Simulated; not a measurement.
`BC(=N)F` + `NC(=O)S` → `BNC(=O)S` + `N=CF`  (ligand exchange at a B–C bond)

Gas-phase electronic energies from the program, PBE0-D4/def2-TZVP geometries. CBS: MP2 limit from def2 TZ/QZ plus the TZ coupled-cluster correction, frozen cores. This one scheme is used for every species. Functionals use def2-TZVPP. B3LYP here is the variant with VWN-RPA as its local correlation; programs differ in this. HSE06 is defined as in plane-wave codes. One conformer a species, not always the lowest.

```
             level  ΔE (kcal/mol)  difference from CCSD(T)/CBS
       LDA (SPW92)          -30.0                         -0.3
            PBE-D4          -28.7                          1.0
         revPBE-D4          -28.3                          1.4
           BLYP-D4          -28.9                          0.8
            B97M-V          -29.1                          0.6
          B3LYP-D4          -29.4                          0.3
        r2SCANh-D4          -29.4                          0.3
        r2SCAN0-D4          -29.7                          0.0
          HSE06-D4          -29.3                          0.4
          BHLYP-D4          -29.9                         -0.2
      CAM-B3LYP-D4          -30.0                         -0.3
           ωB97X-V          -29.2                          0.5
           ωB97M-V          -29.6                          0.1
            B2PLYP          -29.9                         -0.2
          PBE-QIDH          -30.1                         -0.4
               PBE          -28.5                          1.2
            revPBE          -27.8                          1.9
              BLYP          -28.5                          1.2
            r2SCAN          -29.1                          0.6
              PBE0          -29.0                          0.7
             B3LYP          -29.1                          0.6
           r2SCANh          -29.3                          0.4
             HSE06          -29.1                          0.6
             BHLYP          -29.7                          0.0
         CAM-B3LYP          -29.7                          0.0
           LC-ωPBE          -29.2                          0.5
       HF/def2-SVP          -32.1                         -2.4
      MP2/def2-SVP          -35.1                         -5.4
     CCSD/def2-SVP          -34.5                         -4.8
  CCSD(T)/def2-SVP          -34.8                         -5.1
     HF/def2-TZVPP          -29.5                          0.2
    MP2/def2-TZVPP          -31.1                         -1.4
SCS-MP2/def2-TZVPP          -30.7                         -1.0
   CCSD/def2-TZVPP          -30.4                         -0.7
     HF/def2-QZVPP          -29.4                          0.3
    MP2/def2-QZVPP          -30.6                         -0.9
SCS-MP2/def2-QZVPP          -30.2                         -0.5
      HF/CBS(def2)          -29.4                          0.3
     MP2/CBS(def2)          -30.2                         -0.5
    CCSD/CBS(def2)          -29.5                          0.2
       CCSD(T)/CBS          -29.7                            0
```

Largest T1 diagnostic among the species: 0.016.

Leaving LDA and LC-ωPBE aside and taking each functional with its dispersion term where it has one, the values spread over 1.8 kcal/mol, from PBE-QIDH to revPBE-D4. LDA lies −1.6 kcal/mol from PBE without D4. At CCSD(T), def2-SVP lies −5.1 kcal/mol from the extrapolated value and def2-TZVPP −0.9 kcal/mol. From BLYP to BHLYP (50 % exact exchange), in def2-TZVPP and without D4, ΔE moves by −1.1 kcal/mol.

CCSD(T)/CBS has its own doubt, a few kJ/mol and more with outer-core shells, so smaller differences from it don't rank the levels.

Wall times of runs on species here (5 to 9 atoms): revPBE-D4/def2-TZVPP single point (4 runs), 0.65 to 1.6 s each; LC-wPBE/def2-TZVPP single point (4 runs), 0.8 to 2 s each; CAM-B3LYP-D4/def2-TZVPP single point (4 runs), 0.85 to 2.6 s each; wB97X-V/def2-TZVPP single point (4 runs), 2.4 to 5.5 s each; MP2/def2-QZVPP single point (3 runs), 11 to 16 s each; CCSD(T)/def2-QZVPP single point, 5.7 min. They ran on 2 threads of various Arm Neoverse and Intel Xeon processors. The hosts were shared, and the program was a development build.
